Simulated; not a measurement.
Bk2+, 95 electrons, occupied as [Rn] 5f9 (the NIST ground configuration). All-electron calculation, Dirac Kohn-Sham, PBEsol, spin-unpolarised, spherical densities, finite nucleus; open shells are shared between the two j in proportion to 2j + 1; Fermi nuclear charge, rms radius 5.82 fm (estimated from 0.836 A^(1/3) + 0.57 fm). Program: a radial shooting solver on a logarithmic mesh with Libxc functionals.

Spin-orbit splittings of the eigenvalues, e(l+1/2) - e(l-1/2), with zeta = 2 splitting/(2l+1) and mean radii in bohr:

| shell | occ. | splitting (eV) | zeta (eV) | <r> j=l-1/2 | <r> j=l+1/2 |
|---|---|---|---|---|---|
| 2p | 6 | 4994 | 3329 | 0.04177 | 0.05271 |
| 3p | 6 | 1166 | 777.6 | 0.1271 | 0.1467 |
| 3d | 10 | 229.3 | 91.72 | 0.1261 | 0.1317 |
| 4p | 6 | 312.3 | 208.2 | 0.2910 | 0.3289 |
| 4d | 10 | 56.34 | 22.53 | 0.3234 | 0.3345 |
| 4f | 14 | 15.33 | 4.380 | 0.3190 | 0.3243 |
| 5p | 6 | 78.70 | 52.47 | 0.6218 | 0.7023 |
| 5d | 10 | 11.71 | 4.683 | 0.7743 | 0.8024 |
| 5f | 9 | 1.471 | 0.4202 | 1.205 | 1.249 |
| 6p | 6 | 12.22 | 8.145 | 1.487 | 1.747 |

Run time: the calculation behind this took 0.26 s of wall time on one thread (processor not recorded).
